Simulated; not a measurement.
Reactions of CH3ClGeO (`O=[CH][GeH2][Cl]`).

Program: an electronic-structure code. Geometries: PBE0-D4/def2-TZVP. ΔE: electronic, gas phase. CCSD(T)/CBS is the MP2 limit (def2-TZVPP, def2-QZVPP) plus CCSD(T) − MP2 in def2-TZVPP, frozen cores. This one scheme is used for every species. For Ge, Se outer-core shells are correlated without core-valence functions, which leaves a few kJ/mol of doubt a bond. Scalar relativity is left out up to krypton. Each species was taken in one conformer, which may not be the lowest.

```
                                                                 reaction  CCSD(T)/CBS(def2) (kcal/mol)
         `O=[CH][GeH2][Cl]` + `O[SiH2]F` → `F[SiH2][O][GeH2][Cl]` + `C=O`                             ?
                    `O=[CH][GeH2][Cl]` + H₂Se → `[Cl][GeH2][SeH]` + `C=O`                             ?
                      `O=[CH][GeH2][Cl]` + CH₃SH → `CSC=O` + `[Cl][GeH3]`                         -11.0
                    `O=[CH][GeH2][Cl]` + H₂Se → `O=[CH][GeH2][SeH]` + HCl                           2.3
                           `O=[CH][GeH2][Cl]` + H₂ → `O=[CH][GeH3]` + HCl                          12.8
`O=[CH][GeH2][Cl]` + `N[SiH](Cl)Cl` → `[Cl][GeH2][NH][SiH](Cl)Cl` + `C=O`                         -11.2
```

Question: Fill in the missing values. (Estimate.)

Answer: Computed: `O=[CH][GeH2][Cl]` + `O[SiH2]F` → `F[SiH2][O][GeH2][Cl]` + `C=O`: -16.8 kcal/mol; `O=[CH][GeH2][Cl]` + H₂Se → `[Cl][GeH2][SeH]` + `C=O`: -18.4 kcal/mol.

Largest T1 diagnostic: 0.016, for `CSC=O`.

Wall times of runs on species here (2 to 10 atoms): PBE0-D4/def2-TZVPP single point (15 runs), 0.05 to 3.6 s each on 2 to 4 threads, plus one NVIDIA H100 GPU for one of the runs; PBE0-D4/def2-TZVP vibrational analysis (13 runs), 0.15 s to 2.8 min each on 2 to 4 threads. They ran on various AMD EPYC, Arm Neoverse and Intel Xeon processors (where recorded). Some hosts and some GPUs were shared with other jobs. The program was a development build.
